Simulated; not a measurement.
Species: H₃BN, SMILES `[BH-]N` (charge -1, multiplicity 3).

Give a relaxed geometry from PBE0-D3(BJ)/def2-TZVPD run with an electronic-structure code.

This is not unique; one that fits is the end point of this relaxation (other conformers can exist; outside a Z-matrix the atoms follow the SMILES, hydrogens last).
Z-matrix (Å, degrees):
```
N
H 1 1.0149
H 1 1.0149 2 109.63
B 1 1.4717 2 118.90 3 -141.54
H 4 1.2165 1 130.53 2 69.00
```
